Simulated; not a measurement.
Charge is removed step by step from the 3p down level of the plutonium ion Pu9+, starting from [Ne] 3s2 3p(up 3, down 3) 3d10 4s2 4p6 4d10 4f14 5s2 5p6 5d10 5f3 6s2 6p2. Method: scalar-relativistic Kohn-Sham, r2SCAN, spin-polarised, spherical densities, finite nucleus; open shells are filled with parallel spins first (spin-orbit coupling, left out, can overturn this in heavy ions); meta-GGA in the generalised Kohn-Sham scheme; Fermi nuclear charge, rms radius 5.8948 fm; computed with a radial shooting solver on a logarithmic mesh with Libxc functionals.

| removed (e) | E - E(0) (eV) | eigenvalue (eV) | E minus straight line (eV) |
|---|---|---|---|
| 0 | 0.000 | -4895.9 | 0.000 |
| 0.25 | 1224.1 | -4918.8 | -8.627 |
| 0.5 | 2454.0 | -4941.8 | -11.510 |
| 0.75 | 3689.6 | -4964.8 | -8.637 |
| 1 | 4931.0 | -4987.9 | 0.000 |

Removing the whole electron costs 4931.0 eV by Delta-SCF, against 4895.9 eV from minus the eigenvalue at the starting occupation. Slater's transition state (half an electron removed) gives 4941.8 eV. Integrating minus the eigenvalue over the occupation (Janak's theorem) gives 4941.8 eV. In this scalar-relativistic scheme the density is built from large components alone, so the theorem holds only approximately. The mean slope of the eigenvalue, de/dn, is 92.0 eV per electron.

Timing: 5 timed runs behind this needed 0.26 to 0.28 s of wall time each (median 0.28 s), on one thread (processor not recorded).
